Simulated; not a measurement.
CS2, triplet, at a GFN2-xTB geometry (a higher spin typed on purpose: for a closed-shell molecule this is an excited state); PBE0/def2-SVP.

A correct input:

Here is a job for the program.
Input:
```yaml
crystal:
  periodic: [false, false, false]
  atoms:
    - {symbol: S, position_ang: [-1.45879303, 0.08719683, 0.13906637]}
    - {symbol: C, position_ang: [-0.01719280, -0.12418751, -0.58484434]}
    - {symbol: S, position_ang: [1.46524033, -0.04062651, 0.08025026]}
basis:
  gaussian:
    orbitals: def2-SVP
hamiltonian:
  xc: pbe0
magnetization: {spin_polarized: true, initial_magnetization: 2}
```

It converges to -833.78844 Eh.

Edit:
```diff
   xc: pbe0
-magnetization: {spin_polarized: true, initial_magnetization: 2}
```

Q: Predict the outcome of the edited job.

A: The magnetization block was left out for an open shell. The run ends without an error, but with the wrong result: -833.82264 Eh against -833.78844 Eh for the correct input (-21.46 kcal/mol). Signs: <S^2> 0.00 in place of 2.01.

Edit:
```diff
 magnetization: {spin_polarized: true, initial_magnetization: 2}
+accuracy: tight
```

Q: What happens when this is run?

A: accuracy has a value that isn't offered. The program stops before any SCF cycle: `Error: YAML parse error: error: line 13 column 1: unknown variant 'tight', expected one of low, medium, high`.

Edit:
```diff
   xc: pbe0
-magnetization: {spin_polarized: true, initial_magnetization: 2}
+magnetization: {spin_polarized: true, initial_magnetization: 4}
```

Q: What does the program do after this edit?

A: 4 unpaired electrons were typed, another state of the same parity. The run ends without an error, but with the wrong result: -833.67622 Eh against -833.78844 Eh for the correct input (70.4 kcal/mol). Signs: <S^2> 6.01 in place of 2.01.

Edit:
```diff
 magnetization: {spin_polarized: true, initial_magnetization: 2}
+scf:
+  occupations: {method: fixed}
```

Q: What happens when this is run?

A: A plane-wave key was typed in a Gaussian-basis run. The program stops before any SCF cycle: `Error: invalid value for 'basis.gaussian': such a run doesn't read scf.occupations; remove what it names`.
